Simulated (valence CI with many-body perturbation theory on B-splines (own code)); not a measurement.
# Db³³⁺: M1 decay

Method: valence CI with perturbative core correlation (CI+MBPT): four valence electrons over a frozen Dirac-Fock core [Xe] 4f14, a basis of 7 s, 7 p, 8 d, 6 f, 4 g, 1 h functions for each j, with the one-electron correlation potential Σ1, the two-electron term Σ2, the three-electron term Σ3, Breit, model QED; selected CI, second order for the rest, scaled by the run's own slope (own B-spline code, finite nucleus).

The last digits are not significant, and no measured levels were compared; by estimate large intervals hold to a few tenths of a per cent, small ones and those within an open d or f shell to about a per cent. Excitations out of the core, of the other parity, are not computed and may begin above about 112 eV (a cautious bound); beyond it only levels of the ground parity were kept, without lifetimes.

Lines 1 to 50 of 114 in falling wavelength, among levels below 904980 cm⁻¹, chosen from the decays that carry over 1 % of a level's rate. Wavelengths and rates use the calculated energies. Weak lines are less certain than strong ones. Lines between different terms over intervals too small for the method are left out, as are lines whose strength nearly cancels. The highest levels of a list are the least certain.

Levels are named by their leading jj configuration (3d3/2^4 stands for four electrons in 3d with j = 3/2), which in mixed levels can hold well under half, so a name can repeat and another be missing. Letters in brackets count levels of one name in rising energy.

```csv
λ vac (Å),Upper,Lower,Type,A (s⁻¹),Branch %
14040,(5d3/2^3 5d5/2) J=3,(5d3/2^3 5d5/2) J=2,M1,3.67e+00,20.0
10930,(5d3/2^2 5d5/2^2) J=6,(5d3/2^2 5d5/2^2) J=5,M1,5.13e+00,4.3
7938,(5d3/2^3 5d5/2) J=3,(5d3/2^3 5d5/2) J=4,M1,1.47e+01,79.8
2782,(5d3/2^3 5d5/2) J=2,(5d3/2^3 5d5/2) J=1,M1,5.72e+02,50.7
2557,(5d3/2^2 5d5/2^2) J=2 [d],(5d3/2^2 5d5/2^2) J=2 [c],M1,4.67e+02,3.7
1473,(5d3/2^2 5d5/2^2) J=2 [d],(5d3/2^2 5d5/2^2) J=2 [b],M1,2.75e+02,2.2
1327,(5d3/2^2 5d5/2^2) J=4 [c],(5d3/2^2 5d5/2^2) J=4 [a],M1,5.88e+02,1.1
1234,(5d3/2^2 5d5/2^2) J=2 [d],(5d3/2^2 5d5/2^2) J=1,M1,1.32e+02,1.1
985.9,(5d3/2^2 5d5/2^2) J=2 [d],(5d3/2^2 5d5/2^2) J=3 [a],M1,5.21e+02,4.2
839.9,(5d3/2^2 5d5/2^2) J=0 [b],(5d3/2^2 5d5/2^2) J=1,M1,7.85e+03,13.6
729.2,(5d3/2 5d5/2^3) J=4 [a],(5d3/2^2 5d5/2^2) J=4 [c],M1,3.51e+03,1.0
719.7,(5d3/2 5d5/2^3) J=3 [a],(5d3/2^2 5d5/2^2) J=4 [c],M1,5.39e+03,1.4
706.4,(5d3/2 5d5/2^3) J=1 [b],(5d3/2^2 5d5/2^2) J=0 [b],M1,1.92e+04,7.1
695.5,(5d3/2 5d5/2^3) J=2 [a],(5d3/2^2 5d5/2^2) J=2 [d],M1,4.36e+03,1.5
671.2,(5d3/2 5d5/2^3) J=3 [b],(5d3/2^2 5d5/2^2) J=2 [d],M1,7.08e+03,3.1
668.0,(5d3/2 5d5/2^3) J=3 [a],(5d3/2^2 5d5/2^2) J=2 [c],M1,4.52e+03,1.2
610.3,(5d5/2^4) J=4,(5d3/2 5d5/2^3) J=3 [c],M1,7.58e+03,1.6
593.4,(5d3/2^2 5d5/2^2) J=2 [a],(5d3/2^3 5d5/2) J=3,M1,4.66e+03,1.6
569.4,(5d3/2^2 5d5/2^2) J=2 [a],(5d3/2^3 5d5/2) J=2,M1,4.48e+04,15.8
563.9,(5d3/2 5d5/2^3) J=3 [b],(5d3/2^2 5d5/2^2) J=4 [c],M1,2.46e+03,1.1
562.6,(5d3/2^2 5d5/2^2) J=4 [a],(5d3/2^3 5d5/2) J=3,M1,1.76e+04,10.4
560.2,(5d3/2 5d5/2^3) J=3 [a],(5d3/2^2 5d5/2^2) J=2 [b],M1,6.24e+03,1.6
556.9,(5d3/2 5d5/2^3) J=1 [b],(5d3/2^2 5d5/2^2) J=2 [d],M1,4.90e+04,18.1
555.6,(5d3/2^2 5d5/2^2) J=3 [a],(5d3/2^3 5d5/2) J=3,M1,9.71e+04,58.0
553.8,(5d3/2 5d5/2^3) J=3 [a],(5d3/2^2 5d5/2^2) J=4 [b],M1,1.43e+04,3.7
551.6,(5d3/2 5d5/2^3) J=3 [c],(5d3/2^2 5d5/2^2) J=2 [d],M1,1.78e+04,9.1
547.4,(5d3/2 5d5/2^3) J=4 [a],(5d3/2^2 5d5/2^2) J=3 [b],M1,4.11e+03,1.2
546.8,(5d3/2 5d5/2^3) J=2 [a],(5d3/2^2 5d5/2^2) J=2 [c],M1,1.09e+04,3.6
544.0,(5d5/2^4) J=2,(5d3/2 5d5/2^3) J=3 [c],M1,2.45e+04,5.0
534.4,(5d3/2^2 5d5/2^2) J=3 [a],(5d3/2^3 5d5/2) J=2,M1,6.91e+04,41.3
531.7,(5d3/2 5d5/2^3) J=3 [b],(5d3/2^2 5d5/2^2) J=2 [c],M1,4.16e+03,1.8
526.9,(5d3/2 5d5/2^3) J=1 [a],(5d3/2^2 5d5/2^2) J=2 [b],M1,1.40e+04,3.0
525.8,(5d3/2 5d5/2^3) J=2 [b],(5d3/2^2 5d5/2^2) J=2 [d],M1,8.50e+03,4.4
525.4,(5d3/2^2 5d5/2^2) J=4 [a],(5d3/2^3 5d5/2) J=4,M1,1.51e+05,89.5
524.1,(5d3/2^3 5d5/2) J=1,(5d3/2^4) J=0,M1,1.67e+05,100.0
509.8,(5d5/2^4) J=4,(5d3/2 5d5/2^3) J=3 [b],M1,2.33e+04,4.8
506.1,(5d3/2 5d5/2^3) J=5,(5d3/2^2 5d5/2^2) J=4 [b],M1,7.18e+04,37.1
502.6,(5d3/2 5d5/2^3) J=4 [a],(5d3/2^2 5d5/2^2) J=5,M1,1.51e+04,4.4
492.7,(5d3/2 5d5/2^3) J=1 [a],(5d3/2^2 5d5/2^2) J=1,M1,9.09e+04,19.2
490.6,(5d3/2^2 5d5/2^2) J=5,(5d3/2^3 5d5/2) J=4,M1,8.31e+04,99.8
482.0,(5d3/2^2 5d5/2^2) J=1,(5d3/2^3 5d5/2) J=2,M1,1.55e+05,98.9
481.8,(5d3/2^2 5d5/2^2) J=3 [b],(5d3/2^3 5d5/2) J=3,M1,2.38e+04,22.0
479.3,(5d3/2 5d5/2^3) J=5,(5d3/2^2 5d5/2^2) J=6,M1,3.66e+04,18.9
477.0,(5d3/2 5d5/2^3) J=3 [c],(5d3/2^2 5d5/2^2) J=4 [c],M1,8.90e+04,45.7
475.7,(5d3/2 5d5/2^3) J=4 [a],(5d3/2^2 5d5/2^2) J=3 [a],M1,8.10e+04,23.4
472.9,(5d3/2^2 5d5/2^2) J=4 [b],(5d3/2^3 5d5/2) J=3,M1,3.35e+04,95.8
472.7,(5d3/2 5d5/2^3) J=6,(5d3/2^2 5d5/2^2) J=6,M1,7.34e+04,45.5
472.7,(5d3/2^2 5d5/2^2) J=2 [a],(5d3/2^3 5d5/2) J=1,M1,2.33e+05,82.4
472.4,(5d3/2 5d5/2^3) J=2 [a],(5d3/2^2 5d5/2^2) J=2 [b],M1,7.96e+04,26.5
471.6,(5d3/2^2 5d5/2^2) J=0 [a],(5d3/2^3 5d5/2) J=1,M1,3.86e+05,100.0
```

Cost: the run behind this took 94 s of wall time on one thread of Intel Xeon at 2.3 GHz. The host was shared with other jobs, which can slow a run.
